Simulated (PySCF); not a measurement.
Choosing a molecule for a target property.

Species are written as SMILES; each is one conformer at its optimised geometry, gas phase, non-relativistic unless stated; the electronic structure was computed with PySCF and density fitting.

The conformers computed, where there is a choice (atom-mapped SMILES and torsion angles):
- `[CH3:1][O+:2]([CH3:3])[B@H-:4]([C:5]#[N:6])[CH:7]1[CH2:8][CH2:9]1`: C1–O2–B4–C5 55°, O2–B4–C7–C8 -154°
- `[CH3:1][NH2+:2][B@H-:3]([CH3:4])[c:5]1[cH:6][cH:7][cH:8][o:9]1`: C1–N2–B3–C4 -170°, N2–B3–C5–C6 -130°
- `[CH3:1][C:2]#[C:3][CH2:4][B:5]([NH2:6])[O:7][CH2:8][CH3:9]`: C3–C4–B5–N6 0°, C4–B5–O7–C8 -178°, B5–O7–C8–C9 82°, H–N6–B5–C4 -179°, H–N6–B5–C4 -2°
- `[CH3:1][C:2]#[C:3][CH2:4][C@@H:5]([CH3:6])[O:7][BH:8][NH2:9]`: C3–C4–C5–C6 175°, C4–C5–O7–B8 100°, C5–O7–B8–N9 -7°, H–N9–B8–O7 -13°, H–N9–B8–O7 180°

The conformers of `[BH3-][O+]1C[C@@H](C)C[C@@H]1C#N` aren't listed.

(1) Wanted: HOMO–LUMO gap between 9.6 eV and 10.7 eV (wB97X-D/def2-SVPD) and HOMO energy above -8.6 eV (wB97X-D/def2-SVPD), at PBE0-D3(BJ)/def2-SVP geometries. Which candidate meets both?
A. `CC#[N]->[Ga]([CH3])([CH3])[CH3]`
B. `C[O+](C)[B@H-](C#N)C1CC1`
C. `C[NH2+][B@H-](C)c1ccco1`
D. `CC#CCB(N)OCC`
E. `[BH3-][O+]1C[C@@H](C)C[C@@H]1C#N`
F. `CC#CC[C@@H](C)OBN`

(2) Wanted: lowest singlet excitation above 6.3 eV (TDDFT wB97X-D/def2-SVPD) and dipole moment above 3 D (wB97X-D/def2-SVPD), at PBE0-D3(BJ)/def2-SVP geometries. Which candidate meets both?
A. `C[O+](C)[B@H-](C#N)C1CC1`
B. `CC#[N]->[Ga]([CH3])([CH3])[CH3]`
C. `O(CC)B(CC#CC)N`
D. `C[NH2+][B@H-](C)c1ccco1`

(3) Wanted: vertical ionisation energy below 9.04 eV (ΔSCF wB97X-D/def2-SVPD) and electronic spatial extent ⟨r²⟩ about the centre of nuclear charge below 1500 bohr² (wB97X-D/def2-SVPD), at PBE0-D3(BJ)/def2-SVP geometries. Which candidate meets both?
A. `C[NH2+][B@H-](C)c1ccco1`
B. `C[O+](C)[B@H-](C#N)C1CC1`
C. `CC#CCB(N)OCC`
D. `CC#CC[C@@H](C)OBN`

Results:

(1) A. Computed values:
```csv
species,HOMO–LUMO gap,HOMO energy
C[NH2+][B@H-](C)c1ccco1,9.37 eV,-7.68 eV
CC#[N]->[Ga]([CH3])([CH3])[CH3],9.78 eV,-8.39 eV
CC#CCB(N)OCC,10.53 eV,-8.72 eV
CC#CC[C@@H](C)OBN,10.91 eV,-8.97 eV
[BH3-][O+]1C[C@@H](C)C[C@@H]1C#N,11.36 eV,-9.98 eV
C[O+](C)[B@H-](C#N)C1CC1,11.58 eV,-9.83 eV
```

(2) A. Computed values:
```csv
species,lowest singlet excitation,dipole moment
C[NH2+][B@H-](C)c1ccco1,5.89 eV,4.58 D
CC#[N]->[Ga]([CH3])([CH3])[CH3],6.14 eV,7.23 D
O(CC)B(CC#CC)N,6.55 eV,2.20 D
C[O+](C)[B@H-](C#N)C1CC1,6.87 eV,7.01 D
```

(3) A. Computed values:
```csv
species,vertical ionisation energy,electronic spatial extent ⟨r²⟩ about the centre of nuclear charge
C[NH2+][B@H-](C)c1ccco1,7.79 eV,1331 bohr²
CC#CCB(N)OCC,8.98 eV,2065 bohr²
CC#CC[C@@H](C)OBN,9.10 eV,1533 bohr²
C[O+](C)[B@H-](C#N)C1CC1,9.96 eV,1374 bohr²
```

Run times: 6 timed runs behind this (TDDFT wB97X-D/def2-SVPD; inputs of 19 to 21 atoms) needed 1.7 to 15 min of wall time each (median 7.4 min), on one thread of various Arm Neoverse processors. The hosts were shared with other jobs, which can slow a run.
